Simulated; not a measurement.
Reactions of `B[SiH2][B](O)[AlH2]`.

Program: an electronic-structure code. Geometries: PBE0-D4/def2-TZVP. ΔE: electronic, gas phase. CCSD(T)/CBS adds triple-zeta CCSD(T) − MP2 to the extrapolated MP2 energy (def2 sets, frozen cores). This one scheme is used for every species, atoms too. Double bonds are as drawn, so ΔE can hold a change between cis and trans. Functionals use def2-TZVPP. No spin–orbit coupling; open shells (•) take unrestricted orbitals. Spin–orbit coupling would lower the free atoms: a little for Al, B, O, Si. Each species was taken in one conformer, which may not be the lowest. Close contacts that the SMILES don't draw, and that count in the energies: Cl···Al 2.60 Å in `O[B]([AlH2])CCl`.

```csv
reaction,PBE0-D4 (kJ/mol),CCSD(T)/CBS(def2) (kJ/mol)
`B[SiH2][B](O)[AlH2]` → Al• + 2 B• + 7 H• + O• + Si•,3750,3743
`B[SiH2][B](O)[AlH2]` + H₂ → `B[SiH2]BO` + `[AlH3]`,-43,-59
`B[SiH2][B](O)[AlH2]` + `F/C=C\S` → `F/C=C/[S][AlH2]` + `B[SiH2]BO`,-137,-150
`B[SiH2][B](O)[AlH2]` + `OB1CC1` → `[AlH2][O]B1CC1` + `B[SiH2]BO`,-163,-190
`B[SiH2][B](O)[AlH2]` + `BCCl` → `B[SiH2]B` + `O[B]([AlH2])CCl`,-21,-34
`B[SiH2][B](O)[AlH2]` + `N[SiH3]` → `B[SiH2]N[SiH3]` + `O[BH][AlH2]`,-47,-72
`B[SiH2][B](O)[AlH2]` + `N=CO` → `B[SiH2]C(=N)O` + `O[BH][AlH2]`,29,7
`B[SiH2][B](O)[AlH2]` + `O[SiH2]F` → `B[SiH2]O[SiH2]F` + `O[BH][AlH2]`,-91,-120
`B[SiH2][B](O)[AlH2]` + `CB[SiH2]C` → `B[SiH2]BO` + `C[SiH2][B](C)[AlH2]`,-9,-19
`B[SiH2][B](O)[AlH2]` + `OC[SiH2][SiH3]` → `[AlH2][O]C[SiH2][SiH3]` + `B[SiH2]BO`,-161,-186
```

Largest T1 diagnostic: 0.020, for `B[SiH2][B](O)[AlH2]`.

Wall-clock times of runs on species here (2 to 15 atoms): PBE0-D4/def2-TZVPP single point (22 runs), 0.05 to 4.9 s each; PBE0-D4/def2-TZVP relaxation (22 runs), 0.15 to 80 s each; PBE0-D4/def2-TZVP vibrational analysis (12 runs), 0.15 s to 2.2 min each; CCSD(T)/def2-TZVPP single point (22 runs), 0.1 s to 18 min each. They ran on 2 to 4 threads of various AMD EPYC, Arm Neoverse and Intel Xeon processors (where recorded). Some hosts were shared with other jobs. The program was a development build.
